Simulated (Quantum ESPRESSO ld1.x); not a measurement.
Task: The table gives one normalised radial function P(r) = r R(r) of Pa+ in [Rn] 5f2 7s2 (r in bohr). Calculated with ld1.x of Quantum ESPRESSO 7.5: non-relativistic Kohn-Sham, LDA (Slater exchange, VWN5 correlation), spin-polarised, spherical densities, point nucleus; open shells are filled with parallel spins first (spin-orbit coupling, left out, can overturn this in heavy ions); relativity is left out, which matters for an element this heavy.

r	P
0.0005515	0.0064
0.0007595	0.0087
0.001046	0.0116
0.00144	0.0155
0.001984	0.0202
0.002732	0.0259
0.003762	0.0321
0.00518	0.0382
0.007134	0.0423
0.009825	0.0417
0.01353	0.0325
0.01863	0.0115
0.02566	-0.0212
0.03534	-0.0555
0.04866	-0.0685
0.06701	-0.0340
0.09155	0.0417
0.1261	0.0968
0.1736	0.0405
0.2391	-0.0961
0.3293	-0.1175
0.4535	0.0636
0.6245	0.1949
0.86	0.0179
1.184	-0.2641
1.631	-0.2329
2.246	0.1527
3.093	0.5192
4.259	0.5593
5.866	0.3253
8.078	0.0983
11.12	0.0134

Which n and l does it have? It may be an empty orbital.

Result: n = 7, l = 0: the number of nodes gives n - l - 1 = 6, the rise at small r (about r^(l+1)) gives l, and the extent must fit the shell. The curve is that of 7s up; the table hardly tells the two spins apart. 7s up: eigenvalue -8.931 eV, 6 radial nodes at r = 0.0211, 0.0780, 0.192, 0.413, 0.876, 2.01 bohr, <r> = 4.14 bohr, 90 % of the charge inside 5.88 bohr.

Cost: the run behind this needed 1.7 s (wall time) on one thread (processor not recorded).
